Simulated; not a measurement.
Species: C38H44 rod of 8 cages (charge 0, multiplicity 1).

Method: PBE-D3(BJ)/def2-SVP. No frequencies were computed at this level.

Input:
```yaml
crystal:
  periodic: [false, false, false]
  atoms:
    - { symbol: C, position_ang: [-4.898142, -3.127772, -0.455407] }
    - { symbol: C, position_ang: [-3.982287, -4.009919, -1.323799] }
    - { symbol: C, position_ang: [-3.060687, -4.899738, -0.42046] }
    - { symbol: C, position_ang: [-2.218039, -3.988364, 0.465234] }
    - { symbol: C, position_ang: [-3.089168, -3.120412, 1.377624] }
    - { symbol: C, position_ang: [-2.199817, -2.235354, 2.211764] }
    - { symbol: C, position_ang: [-1.311825, -1.346987, 1.362102] }
    - { symbol: C, position_ang: [-0.432306, -0.397874, 2.240294] }
    - { symbol: C, position_ang: [0.468851, 0.436466, 1.349565] }
    - { symbol: C, position_ang: [1.308357, 1.337365, 2.206411] }
    - { symbol: C, position_ang: [2.205099, 2.189343, 1.346662] }
    - { symbol: C, position_ang: [3.124401, 3.122441, 2.205321] }
    - { symbol: C, position_ang: [4.031167, 4.007097, 1.351791] }
    - { symbol: C, position_ang: [3.114427, 4.910823, 0.451744] }
    - { symbol: C, position_ang: [2.209949, 4.007035, -0.432643] }
    - { symbol: C, position_ang: [3.104921, 3.13381, -1.34251] }
    - { symbol: C, position_ang: [2.271731, 2.222131, -2.191586] }
    - { symbol: C, position_ang: [1.345552, 1.31723, -1.333359] }
    - { symbol: C, position_ang: [0.410608, 0.425675, -2.249095] }
    - { symbol: C, position_ang: [-0.449173, -0.418666, -1.34708] }
    - { symbol: C, position_ang: [-1.324849, -1.369584, -2.248392] }
    - { symbol: C, position_ang: [-2.230024, -2.21317, -1.354022] }
    - { symbol: C, position_ang: [-3.098153, -3.134223, -2.263056] }
    - { symbol: C, position_ang: [-3.109478, -1.326254, -0.46584] }
    - { symbol: C, position_ang: [-4.062968, -2.238874, 0.466852] }
    - { symbol: C, position_ang: [-2.258844, -0.437756, 0.464975] }
    - { symbol: C, position_ang: [-1.325515, 0.48798, -0.429918] }
    - { symbol: C, position_ang: [-0.461104, 1.338657, 0.434666] }
    - { symbol: C, position_ang: [0.474, 2.248016, -0.474696] }
    - { symbol: C, position_ang: [1.315182, 3.165457, 0.467165] }
    - { symbol: C, position_ang: [-1.369581, -3.112853, -0.47392] }
    - { symbol: C, position_ang: [-0.463587, -2.232819, 0.477914] }
    - { symbol: C, position_ang: [0.436648, -1.346879, -0.440943] }
    - { symbol: C, position_ang: [1.345905, -0.478407, 0.42615] }
    - { symbol: C, position_ang: [2.252062, 0.440696, -0.45994] }
    - { symbol: C, position_ang: [3.132171, 1.300666, 0.415319] }
    - { symbol: C, position_ang: [4.008389, 2.21463, -0.483135] }
    - { symbol: C, position_ang: [4.918519, 3.132873, 0.446337] }
    - { symbol: H, position_ang: [-5.569252, -2.496629, -1.075774] }
    - { symbol: H, position_ang: [-5.514297, -3.784308, 0.232611] }
    - { symbol: H, position_ang: [-4.650104, -4.672136, -1.99203] }
    - { symbol: H, position_ang: [-2.446281, -5.56147, -1.077759] }
    - { symbol: H, position_ang: [-3.789582, -5.543025, 0.205357] }
    - { symbol: H, position_ang: [-1.562827, -4.651688, 1.098208] }
    - { symbol: H, position_ang: [-3.774496, -3.758293, 1.965056] }
    - { symbol: H, position_ang: [-2.892529, -1.595781, 2.863411] }
    - { symbol: H, position_ang: [-1.595841, -2.859087, 2.866898] }
    - { symbol: H, position_ang: [-1.085414, 0.151077, 2.884955] }
    - { symbol: H, position_ang: [0.210252, -1.057458, 2.871783] }
    - { symbol: H, position_ang: [0.691765, 1.98031, 2.89006] }
    - { symbol: H, position_ang: [1.987453, 0.696281, 2.841176] }
    - { symbol: H, position_ang: [2.500356, 3.720345, 2.863923] }
    - { symbol: H, position_ang: [3.738248, 2.494469, 2.844594] }
    - { symbol: H, position_ang: [4.643895, 4.666427, 2.024825] }
    - { symbol: H, position_ang: [2.480393, 5.56128, 1.056305] }
    - { symbol: H, position_ang: [3.757857, 5.560383, -0.202416] }
    - { symbol: H, position_ang: [1.604092, 4.648873, -1.103296] }
    - { symbol: H, position_ang: [3.76309, 3.770512, -1.973448] }
    - { symbol: H, position_ang: [2.881386, 1.589678, -2.899865] }
    - { symbol: H, position_ang: [1.608466, 2.867453, -2.88292] }
    - { symbol: H, position_ang: [1.090348, -0.170282, -2.888438] }
    - { symbol: H, position_ang: [-0.182729, 1.064861, -2.875374] }
    - { symbol: H, position_ang: [-0.712935, -1.931773, -2.866689] }
    - { symbol: H, position_ang: [-1.956334, -0.717051, -2.872926] }
    - { symbol: H, position_ang: [-2.493056, -3.78565, -2.875224] }
    - { symbol: H, position_ang: [-3.776894, -2.497413, -2.877628] }
    - { symbol: H, position_ang: [-3.740738, -0.678085, -1.081532] }
    - { symbol: H, position_ang: [-4.685265, -1.582463, 1.105158] }
    - { symbol: H, position_ang: [-2.882814, 0.198121, 1.08221] }
    - { symbol: H, position_ang: [-1.96384, 1.109677, -1.104198] }
    - { symbol: H, position_ang: [-1.126815, 1.942333, 1.066989] }
    - { symbol: H, position_ang: [-0.237236, 2.87753, -1.083182] }
    - { symbol: H, position_ang: [0.680412, 3.762269, 1.092212] }
    - { symbol: H, position_ang: [-0.690423, -3.772462, -1.101874] }
    - { symbol: H, position_ang: [0.195412, -2.815973, 1.076211] }
    - { symbol: H, position_ang: [1.108184, -1.951865, -1.086902] }
    - { symbol: H, position_ang: [1.989201, -1.12886, 1.061868] }
    - { symbol: H, position_ang: [2.879083, -0.157327, -1.087064] }
    - { symbol: H, position_ang: [3.736872, 0.707328, 1.124143] }
    - { symbol: H, position_ang: [4.653979, 1.582611, -1.108896] }
    - { symbol: H, position_ang: [5.559741, 2.531173, 1.063602] }
    - { symbol: H, position_ang: [5.567101, 3.754684, -0.197609] }
basis:
  gaussian: { orbitals: def2-svp }
hamiltonian:
  xc: pbe
  dispersion: d3bj
relax:
  max_steps: 150
  f_tol: 0.02
scf:
  lower_state_search: "off"
```

Output:

```
Functional definition: PBE
these checks for a lower state are left out or cut short: stability, starts, cluster_reference, orbital_swaps, neighbouring_geometries, increment
8556 factors; their error is unknown
mean field evaluation 1: about -39986.1091 eV, gradient 1.5e2 eV
mean field evaluation 2: about -39789.3680 eV, gradient 3.3e2 eV
mean field evaluation 4: about -40044.9666 eV, gradient 2.8e1 eV
mean field evaluation 8: about -40046.6278 eV, gradient 5.9e-1 eV
mean field evaluation 16: about -40046.1378 eV, gradient 3.9e-2 eV
mean field -40046.13774652 eV, -1471.6684179375 hartree, gradient 5.9e-6 eV, S^2 0.000000; 0 other end points of the search recorded, 0 dependent functions left out
reference -40046.13781985 eV, -1471.6684206322 hartree; 136, 136 occupied and 616, 616 virtual orbitals, 8556 factors
relax step   1: F+E_penalty+E_count = -40050.33483889 eV  Δ(F+E_penalty+E_count) = +0.000e0 eV  max|allowed force component| = 3.278e0 eV/Å  Δτ_max = 0.0000 Å  (24 SCF iters, accepted)
these checks for a lower state are left out or cut short: stability, starts, cluster_reference, orbital_swaps, neighbouring_geometries, increment
8556 factors; their error is unknown
mean field evaluation 32: about -40047.6657 eV, gradient 1.2e0 eV
mean field -40047.67049928 eV, -1471.7247455624 hartree, gradient 2.5e-6 eV, S^2 0.000000; 0 other end points of the search recorded, 0 dependent functions left out
reference -40047.67057354 eV, -1471.7247482914 hartree; 136, 136 occupied and 616, 616 virtual orbitals, 8556 factors
relax step   2: F+E_penalty+E_count = -40051.84132334 eV  Δ(F+E_penalty+E_count) = -1.506e0 eV  max|allowed force component| = 8.741e-1 eV/Å  Δτ_max = 0.1371 Å  (22 SCF iters, accepted)
these checks for a lower state are left out or cut short: stability, starts, cluster_reference, orbital_swaps, neighbouring_geometries, increment
8556 factors; their error is unknown
mean field -40047.93398040 eV, -1471.7344283152 hartree, gradient 8.8e-6 eV, S^2 0.000000; 0 other end points of the search recorded, 0 dependent functions left out
reference -40047.93405427 eV, -1471.7344310297 hartree; 136, 136 occupied and 616, 616 virtual orbitals, 8556 factors
relax step   3: F+E_penalty+E_count = -40052.12635895 eV  Δ(F+E_penalty+E_count) = -2.850e-1 eV  max|allowed force component| = 2.746e-2 eV/Å  Δτ_max = 0.0830 Å  (20 SCF iters, accepted)
these checks for a lower state are left out or cut short: stability, starts, cluster_reference, orbital_swaps, neighbouring_geometries, increment
8556 factors; their error is unknown
mean field -40047.93475557 eV, -1471.7344568021 hartree, gradient 8.5e-6 eV, S^2 0.000000; 0 other end points of the search recorded, 0 dependent functions left out
reference -40047.93482943 eV, -1471.7344595162 hartree; 136, 136 occupied and 616, 616 virtual orbitals, 8556 factors
relax step   4: F+E_penalty+E_count = -40052.12698131 eV  Δ(F+E_penalty+E_count) = -6.224e-4 eV  max|allowed force component| = 2.701e-3 eV/Å  Δτ_max = 0.0091 Å  (22 SCF iters, accepted)
Total energy: -40052.12705516 eV, -1471.8885209705 hartree
Atom 0 at    -4.918405    -3.152664    -0.449639 Å, force     0.000284     0.000810    -0.000137 eV/Å
Atom 1 at    -4.032548    -4.042096    -1.340845 Å, force     0.000365     0.000619    -0.002461 eV/Å
Atom 2 at    -3.140955    -4.925722    -0.449538 Å, force     0.000270     0.001574    -0.000788 eV/Å
Atom 3 at    -2.256813    -4.036814     0.438595 Å, force    -0.000403    -0.000529    -0.000185 eV/Å
Atom 4 at    -3.126925    -3.133553     1.343891 Å, force     0.000345     0.000248     0.001349 eV/Å
Atom 5 at    -2.239828    -2.244141     2.223367 Å, force    -0.000537     0.000050     0.000074 eV/Å
Atom 6 at    -1.342734    -1.345203     1.358972 Å, force     0.000097     0.000582     0.002701 eV/Å
Atom 7 at    -0.444458    -0.444926     2.217492 Å, force    -0.000683    -0.000127     0.001361 eV/Å
Atom 8 at     0.451666     0.452868     1.353496 Å, force    -0.000299    -0.000289     0.002671 eV/Å
Atom 9 at     1.349512     1.352604     2.213356 Å, force     0.000324     0.000404     0.002028 eV/Å
Atom 10 at     2.247099     2.251142     1.352081 Å, force     0.000482    -0.000647     0.001068 eV/Å
Atom 11 at     3.144883     3.150092     2.219867 Å, force    -0.000412     0.000842     0.001805 eV/Å
Atom 12 at     4.036278     4.042248     1.339082 Å, force    -0.002013    -0.000925     0.000002 eV/Å
Atom 13 at     3.145710     4.926576     0.447455 Å, force     0.000014    -0.000109    -0.001065 eV/Å
Atom 14 at     2.261310     4.038859    -0.441798 Å, force    -0.000218     0.000327    -0.000315 eV/Å
Atom 15 at     3.131126     3.135391    -1.347192 Å, force     0.001347     0.000972    -0.001585 eV/Å
Atom 16 at     2.243629     2.246940    -2.227572 Å, force     0.000324    -0.000098     0.001255 eV/Å
Atom 17 at     1.345703     1.347855    -1.363994 Å, force    -0.000006    -0.000353    -0.002050 eV/Å
Atom 18 at     0.447136     0.447651    -2.222800 Å, force     0.000714     0.000914    -0.000562 eV/Å
Atom 19 at    -0.449278    -0.450328    -1.358878 Å, force     0.000260    -0.000455    -0.002365 eV/Å
Atom 20 at    -1.347447    -1.350605    -2.218252 Å, force    -0.000902    -0.000178    -0.001213 eV/Å
Atom 21 at    -2.244577    -2.249408    -1.356299 Å, force    -0.000626    -0.001337    -0.000373 eV/Å
Atom 22 at    -3.142594    -3.149469    -2.222853 Å, force     0.000124    -0.000215    -0.001365 eV/Å
Atom 23 at    -3.128017    -1.365252    -0.431067 Å, force     0.000087    -0.001957     0.000373 eV/Å
Atom 24 at    -4.031935    -2.265717     0.438201 Å, force    -0.000947     0.000310    -0.000116 eV/Å
Atom 25 at    -2.227374    -0.466306     0.434077 Å, force    -0.000011     0.000341    -0.000022 eV/Å
Atom 26 at    -1.330875     0.432003    -0.434858 Å, force     0.000155    -0.000345     0.000370 eV/Å
Atom 27 at    -0.432058     1.332696     0.429084 Å, force    -0.000321     0.000606     0.000633 eV/Å
Atom 28 at     0.464926     2.230962    -0.439371 Å, force     0.000265    -0.001276     0.000607 eV/Å
Atom 29 at     1.361850     3.133087     0.426477 Å, force     0.001325     0.000560    -0.000324 eV/Å
Atom 30 at    -1.358686    -3.130837    -0.430782 Å, force     0.000601    -0.000009    -0.000225 eV/Å
Atom 31 at    -0.461906    -2.228187     0.434356 Å, force     0.000446     0.000092    -0.000041 eV/Å
Atom 32 at     0.434592    -1.330019    -0.434492 Å, force    -0.000235    -0.000553    -0.000122 eV/Å
Atom 33 at     1.333273    -0.429492     0.429520 Å, force     0.001012    -0.000417    -0.000341 eV/Å
Atom 34 at     2.230035     0.468650    -0.439021 Å, force    -0.000970     0.000683     0.000020 eV/Å
Atom 35 at     3.130527     1.366865     0.426947 Å, force     0.000399     0.000681     0.000022 eV/Å
Atom 36 at     4.035486     2.266976    -0.441319 Å, force     0.000213     0.000079    -0.000778 eV/Å
Atom 37 at     4.921958     3.152442     0.448060 Å, force    -0.000362    -0.000529    -0.000713 eV/Å
Atom 38 at    -5.579859    -2.518951    -1.079149 Å, force     0.001139     0.000659     0.000019 eV/Å
Atom 39 at    -5.580305    -3.783079     0.182749 Å, force    -0.000458     0.000697    -0.000733 eV/Å
Atom 40 at    -4.672063    -4.683300    -1.984204 Å, force    -0.000205     0.000207     0.000421 eV/Å
Atom 41 at    -2.504964    -5.585082    -1.078981 Å, force    -0.000157     0.001184     0.000290 eV/Å
Atom 42 at    -3.769732    -5.589633     0.182363 Å, force     0.000533     0.000060    -0.000554 eV/Å
Atom 43 at    -1.607823    -4.672641     1.080934 Å, force     0.000045    -0.000058    -0.000568 eV/Å
Atom 44 at    -3.768560    -3.776350     1.986433 Å, force     0.000459    -0.000130     0.000794 eV/Å
Atom 45 at    -2.869416    -1.610092     2.885921 Å, force     0.000197     0.000098     0.000172 eV/Å
Atom 46 at    -1.604440    -2.871898     2.886365 Å, force    -0.000250    -0.000538     0.000213 eV/Å
Atom 47 at    -1.075874     0.187277     2.881448 Å, force    -0.000624     0.000772     0.000358 eV/Å
Atom 48 at     0.188877    -1.075008     2.881645 Å, force     0.000845    -0.000281     0.000339 eV/Å
Atom 49 at     0.717553     1.984512     2.877217 Å, force    -0.000627     0.000593    -0.000289 eV/Å
Atom 50 at     1.981904     0.721944     2.877965 Å, force     0.001280    -0.000723    -0.000164 eV/Å
Atom 51 at     2.507837     3.776133     2.883049 Å, force     0.000149     0.000723    -0.000538 eV/Å
Atom 52 at     3.771540     2.513915     2.883283 Å, force     0.000229    -0.000522    -0.000264 eV/Å
Atom 53 at     4.675775     4.682798     1.983125 Å, force     0.000100    -0.000128    -0.001265 eV/Å
Atom 54 at     2.509782     5.586175     1.076692 Å, force     0.000145    -0.000857    -0.000161 eV/Å
Atom 55 at     3.775361     5.590231    -0.183816 Å, force    -0.000718     0.000759    -0.000042 eV/Å
Atom 56 at     1.613478     4.675844    -1.084135 Å, force    -0.000974    -0.000246     0.000450 eV/Å
Atom 57 at     3.773098     3.778079    -1.989509 Å, force     0.000277     0.000301    -0.000019 eV/Å
Atom 58 at     2.873013     1.613126    -2.890559 Å, force    -0.000232    -0.000328     0.000592 eV/Å
Atom 59 at     1.609032     2.875910    -2.890218 Å, force    -0.000314    -0.000939     0.000176 eV/Å
Atom 60 at     1.078519    -0.184517    -2.886855 Å, force     0.000246    -0.000506     0.000301 eV/Å
Atom 61 at    -0.186078     1.077940    -2.886902 Å, force    -0.000489     0.000125     0.000107 eV/Å
Atom 62 at    -0.715558    -1.982412    -2.882301 Å, force    -0.000239    -0.000531     0.000525 eV/Å
Atom 63 at    -1.980476    -0.720251    -2.882583 Å, force    -0.000307     0.000294     0.000139 eV/Å
Atom 64 at    -2.505915    -3.775421    -2.886449 Å, force     0.000473     0.000039     0.000095 eV/Å
Atom 65 at    -3.770705    -2.514110    -2.885696 Å, force     0.000926     0.000326    -0.000449 eV/Å
Atom 66 at    -3.768320    -0.719642    -1.075247 Å, force    -0.000320     0.000067     0.000776 eV/Å
Atom 67 at    -4.669646    -1.618312     1.080256 Å, force    -0.000329     0.000166    -0.000262 eV/Å
Atom 68 at    -2.870114     0.178439     1.076656 Å, force    -0.000657    -0.000188    -0.000573 eV/Å
Atom 69 at    -1.976017     1.073856    -1.077741 Å, force    -0.000097     0.000699     0.001022 eV/Å
Atom 70 at    -1.075484     1.976529     1.071686 Å, force    -0.000555     0.000397    -0.000343 eV/Å
Atom 71 at    -0.180644     2.872712    -1.082107 Å, force    -0.000149     0.000152     0.000606 eV/Å
Atom 72 at     0.714634     3.772048     1.070374 Å, force    -0.000370    -0.000020    -0.000505 eV/Å
Atom 73 at    -0.711497    -3.769658    -1.074851 Å, force     0.000417    -0.000185     0.000697 eV/Å
Atom 74 at     0.184145    -2.869467     1.077064 Å, force     0.000026    -0.000518    -0.000041 eV/Å
Atom 75 at     1.078011    -1.973871    -1.077066 Å, force     0.000700    -0.000465     0.000115 eV/Å
Atom 76 at     1.978235    -1.071542     1.072372 Å, force     0.000058    -0.000633    -0.000167 eV/Å
Atom 77 at     2.872952    -0.175892    -1.081617 Å, force     0.000258    -0.000654     0.000878 eV/Å
Atom 78 at     3.770013     0.720647     1.071332 Å, force     0.000320    -0.000425    -0.000934 eV/Å
Atom 79 at     4.673474     1.619522    -1.083054 Å, force    -0.000846    -0.000364    -0.000516 eV/Å
Atom 80 at     5.581582     2.517040     1.077799 Å, force    -0.000134     0.000608     0.000067 eV/Å
Atom 81 at     5.585666     3.782369    -0.182893 Å, force    -0.000284    -0.000033     0.000041 eV/Å
Dipole moment:     0.000046     0.000029    -0.000018 e Å
Checks for a lower state left out: stability, starts, cluster_reference, orbital_swaps, neighbouring_geometries, increment
```

Cost: about 7 core-minutes (a rough figure).
